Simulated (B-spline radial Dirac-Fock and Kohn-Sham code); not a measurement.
## Lα1 (L3-M5) energies across the elements Ac to Db

These are calculated numbers from a radial B-spline solver; the model is relaxed Dirac-Fock hole states (ΔSCF) with Breit and QED corrections and a finite nucleus. Free neutral atoms. No correlation.

```
  Z  element  energy (eV)  wavelength (Å)
 89       Ac      12649.1         0.98018
 90       Th      12965.7         0.95625
 91       Pa      13287.3         0.93311
 92        U      13612.8         0.91079
 93       Np      13942.5         0.88925
 94       Pu      14277.0         0.86842
 95       Am      14615.3         0.84831
 96       Cm      14957.7         0.82890
 97       Bk      15305.0         0.81009
 98       Cf      15656.4         0.79191
 99       Es      16012.1         0.77431
100       Fm      16372.2         0.75728
101       Md      16736.7         0.74079
102       No      17105.5         0.72482
103       Lr      17478.4         0.70936
104       Rf      17855.6         0.69437
105       Db      18237.2         0.67984
```

Task: How well does Moseley's law, √E linear in Z, describe these energies?

Result: A straight-line fit gives √(E/eV) = 1.4112·(Z − 9.33). The slope squared is 0.1464 Ry, against 0.1389 Ry for a hydrogen-like ion. The residuals, fit less computed, are Ac -6.4, Th -3.6, Pa -1.9, U -0.1, Np +1.5, Pu +2.3, Am +3.2, Cm +4.2, Bk +4.0, Cf +3.9, Es +3.4, Fm +2.4, Md +1.2, No -0.5, Lr -2.3, Rf -4.4, Db -6.9 eV.
